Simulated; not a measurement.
Numerical settings for the radium ion Ra+, [Rn] 7s1. Calculated with a radial shooting solver on a logarithmic mesh with Libxc functionals: scalar-relativistic Kohn-Sham, LDA (Slater exchange, Perdew-Wang correlation), spin-polarised, spherical densities, point nucleus; open shells are filled with parallel spins first (spin-orbit coupling, left out, can overturn this in heavy ions). The defaults (mesh step 0.008 in ln r, mesh end at 40 bohr or more with all orbitals vanishing there, Anderson mixing 0.5 over 9 steps, residual threshold near 1e-9 with the energy settled to 1e-9 hartree or 1e-11 of itself, here a cap of 66 iterations) give E = -24961.328 hartree and 7s at -8.189 eV in 15 iterations. Run on one thread of a shared host, so times are rough (Arm Neoverse N1): 0.45 s of CPU time, 0.45 s wall, 15 iterations on 2686 mesh points. Changes against that run (0 stands for a change within the tolerance of the run):

| setting | iterations | converged | E (mhartree) | e(7s) (meV) | CPU (s) |
|---|---|---|---|---|---|
| mesh step in ln r 0.05 | 15 | yes | +0.443 | +0.00597 | 0.1 |
| mesh step in ln r 0.12 | 4 | no | diverged | - | 0.02 |
| mesh step in ln r 0.03 | 15 | yes | +0.0204 | 0 | 0.14 |
| mesh end (bohr) 3 | 13 | level above zero | +3.79e+03 | +6.1e+04 | 0.33 |
| mesh end (bohr) 12 | 15 | yes | +0.0616 | +4.46 | 0.43 |
| residual threshold 1e-13 | 24 | yes | 0 | 0 | 0.55 |
| residual threshold 0.1 | 10 | yes | 0 | -0.0154 | 0.35 |
| mixing 0.2 | 18 | yes | 0 | 0 | 0.52 |
| linear mixing, mixing 0.8 | 47 | yes | 0 | 0 | 1.2 |
| linear mixing, mixing 0.2 | 66 | no | 0 | 0 | 1.6 |
| mixing history 3 | 16 | yes | 0 | 0 | 0.45 |
| iteration cap 5 | 5 | no | +3.82 | +11.8 | 0.19 |

Settled on a wrong energy, with an occupied level pushed above zero by the early mesh end: mesh end (bohr) 3 (+3.79 hartree). Apart from these: no run marked as converged misses the energy by more than 1 mhartree. A mesh that ends early acts as a hard wall.
